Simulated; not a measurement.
Values are calculated unless marked as measured or tabulated.
At+, 84 electrons, occupied as [Xe] 4f14 5d10 6s1 6p5 (not the ground configuration).

Level of theory: Dirac Kohn-Sham, PBE, spin-unpolarised, spherical densities, finite nucleus; open shells fill j = l - 1/2 first; Fermi nuclear charge, rms radius 5.5391 fm (a radial shooting solver on a logarithmic mesh with Libxc functionals).

Energy parts (hartree):
part                       energy
total                 -22918.6975
kinetic                27019.4703
electron-nucleus      -58249.5496
Hartree                 8726.6137
exchange-correlation    -415.2319

Orbitals (lengths in bohr, moments of r in powers of bohr; r(90%) holds 90 % of the orbital's charge):
| orbital | occ. | eigenvalue (hartree) | r(90%) | <r^2> | <r> | <r^4> |
|---|---|---|---|---|---|---|
| 1s1/2 | 2 | -3516.237 | 0.0281 | 0.0003254 | 0.01529 | 2.957e-07 |
| 2s1/2 | 2 | -637.2152 | 0.100 | 0.004856 | 0.06359 | 0.00004170 |
| 2p1/2 | 2 | -613.1327 | 0.0872 | 0.003395 | 0.05196 | 0.00002434 |
| 2p3/2 | 4 | -517.5955 | 0.0995 | 0.004571 | 0.06126 | 0.00004102 |
| 3s1/2 | 2 | -155.7381 | 0.244 | 0.03142 | 0.1653 | 0.001496 |
| 3p1/2 | 2 | -144.7534 | 0.235 | 0.02844 | 0.1559 | 0.001286 |
| 3p3/2 | 4 | -123.2170 | 0.259 | 0.03470 | 0.1728 | 0.001886 |
| 3d3/2 | 4 | -105.2136 | 0.233 | 0.02633 | 0.1498 | 0.001222 |
| 3d5/2 | 6 | -100.6843 | 0.239 | 0.02801 | 0.1548 | 0.001368 |
| 4s1/2 | 2 | -36.96450 | 0.521 | 0.1490 | 0.3632 | 0.03197 |
| 4p1/2 | 2 | -32.12992 | 0.527 | 0.1503 | 0.3632 | 0.03331 |
| 4p3/2 | 4 | -26.75182 | 0.576 | 0.1802 | 0.3983 | 0.04773 |
| 4d3/2 | 4 | -18.88626 | 0.595 | 0.1847 | 0.4000 | 0.05336 |
| 4d5/2 | 6 | -17.88318 | 0.610 | 0.1947 | 0.4110 | 0.05924 |
| 4f5/2 | 6 | -7.63472 | 0.653 | 0.2044 | 0.4149 | 0.07884 |
| 4f7/2 | 8 | -7.39605 | 0.662 | 0.2102 | 0.4208 | 0.08329 |
| 5s1/2 | 2 | -7.20233 | 1.12 | 0.6977 | 0.7895 | 0.6929 |
| 5p1/2 | 2 | -5.47321 | 1.20 | 0.7838 | 0.8346 | 0.8953 |
| 5p3/2 | 4 | -4.37740 | 1.32 | 0.9521 | 0.9199 | 1.327 |
| 5d3/2 | 4 | -1.91096 | 1.63 | 1.383 | 1.098 | 3.069 |
| 5d5/2 | 6 | -1.76613 | 1.68 | 1.477 | 1.134 | 3.516 |
| 6s1/2 | 1 | -1.04738 | 2.75 | 4.109 | 1.913 | 25.03 |
| 6p1/2 | 2 | -0.64573 | 3.29 | 5.713 | 2.246 | 50.54 |
| 6p3/2 | 3 | -0.51836 | 3.71 | 7.269 | 2.534 | 82.12 |

The highest occupied level is 6p3/2 at -14.105 eV. Summed over all electrons, <r^2> = 65.21 bohr^2, which gives a Langevin (diamagnetic) susceptibility term of -51.6 x 10^-6 cm^3/mol. The electron density at the nucleus is 3.503e+06 e/bohr^3.

Run time: the run behind this took 0.13 s (wall time) on one thread (processor not recorded).
